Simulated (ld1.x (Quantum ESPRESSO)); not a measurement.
**Scattering properties, TM potential for uranium (U)**

U, norm-conserving Troullier–Martins (Kleinman–Bylander form), made with ld1.x (Quantum ESPRESSO) 7.5 (PBEsol, scalar-relativistic). Core [Rn], reference 5f2.5 6d1.5 7s2 7p0. Waves: 7s (bound): rc 3.30 bohr; 7p (bound, empty): rc 4.20 bohr; 5f (bound): rc 1.85 bohr; 6d (bound): rc 2.70 bohr. Local part: the d channel. Core correction: none.

The phase is arctan(r·u′/u) with u = r·R(r), unwrapped; energies in Ry, scanned from -2 to 5 Ry. A pole is an energy at which the radial function vanishes at the test radius. The pseudo phase is shifted by a multiple of π to meet the all-electron one at the reference energy, and phase errors are pseudo minus all-electron; the curves can meet again beyond the range given. Levels narrower than the energy grid can be missing from the lists of poles. Where the grid stepped over a known ghost or core level, its pole and its step of π were put in at the level’s energy.

```tsv
channel	radius (bohr)	reference energy (Ry)	poles, all-electron	poles, pseudo	unbroken range about the reference energy with phases within 0.05 rad	phase error 1 Ry above the reference energy (rad)
s	4.52	-0.33	0.12, 3.06	-0.54, 0.13, 2.75	-0.5 to 1.4	+0.008
p	4.52	-0.09	-1.78, 0.88, 4.13	0.17, 1.03, 3.84	-1.7 to 0.0	-3.103
d	4.52	-0.20	-0.04, 2.16	-0.04, 2.11	below 0.9	-0.034
f	4.52	-0.35	-0.34, 1.52, 4.20	-0.34, 1.59, 4.63	below 0.6	+0.075
```

Note: ghost state, extra bound levels that the all-electron valence spectrum of the same l lacks: s at -7.4 eV. A true bound ghost makes a file unfit for plane-wave use.

Phases in the d channel:

```
E (Ry)  all-electron  pseudo
 -2.00         1.409   1.409
 -1.52         1.383   1.383
 -1.04         1.335   1.335
 -0.56         1.184   1.184
 -0.08        -1.505  -1.505
  0.40        -1.876  -1.878
  0.88        -3.077  -3.130
  1.36        -4.473  -4.484
  1.84        -4.654  -4.662
  2.32        -4.737  -4.746
  2.80        -4.812  -4.830
  3.28        -4.951  -5.031
  3.76        -6.041  -7.062
  4.24        -7.597  -7.684
  4.72        -7.752  -7.786
```

The phases are scanned on a grid, which can step over a narrow ghost, so a range of agreement may be shorter than given.

The run behind this took 7 s on one thread (processor not recorded).
